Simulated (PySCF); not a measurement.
## [Cm(CH3)2]+ at several levels of theory

Computed with PySCF 2.14.0 (density fitting, no spin-orbit coupling) at the geometry relaxed with PBE0:

```xyz
9
[Cm(CH3)2]+ (octet)
Cm   -1.0178    1.1370    0.0000
C     0.0545    0.0224    1.6753
H    -0.5124   -0.8788    1.9788
H     1.0543   -0.3197    1.3530
H     0.1769    0.6522    2.5771
C    -0.0277   -0.0460   -1.6792
H    -0.4294    0.2158   -2.6760
H     1.0641    0.1303   -1.6987
H    -0.1680   -1.1332   -1.5302
```

```csv
level,basis,state,HOMO (eV),gap (eV),charge on Cm1 (e),population of f-type functions on Cm1 (core shells left out),dipole about the centre of mass (D),largest force component (eV/Å)
PBE0,"Cm Stuttgart RSC 1997 with ECP60, C def2-SVP, H def2-SVP",octet,-11.65,4.33,1.08,7.24,2.60,0.01
PBE0,"Cm Stuttgart RSC 1997 with ECP60, C def2-TZVP, H def2-TZVP",octet,-11.64,4.30,1.46,7.15,2.60,0.27
PBE0,"Cm cc-pVDZ-X2C, C x2c-SVPall, H x2c-SVPall",octet,-11.67,4.32,0.98,7.21,2.63,0.54
```

HOMO and gap are taken over both spins. Charges are Mulliken's, which hang on the basis. The relaxation used the grid (50, 194), these runs (75, 302) or, all-electron (x2c bases, spin-free X2C Hamiltonian), (99, 590).

Problem. A further run in the first row's basis gives HOMO (eV) -11.47, gap (eV) 3.82, charge on Cm1 (e) 1.05, population of f-type functions on Cm1 (core shells left out) 7.26, dipole about the centre of mass (D) 2.40, largest force component (eV/Å) 0.27. Which level was it?
A. TPSSh
B. B3LYP
C. CAM-B3LYP

Solution. B. The others give HOMO -10.98 eV (TPSSh); -12.96 eV (CAM-B3LYP).

Open shells may have lower solutions than the one found.

Cost: 6 timed runs behind this (inputs of 9 atoms) took 11 to 83 s of wall time each (median 32 s), on 4 threads of Arm Neoverse V1. The hosts were shared, so the times are rough.
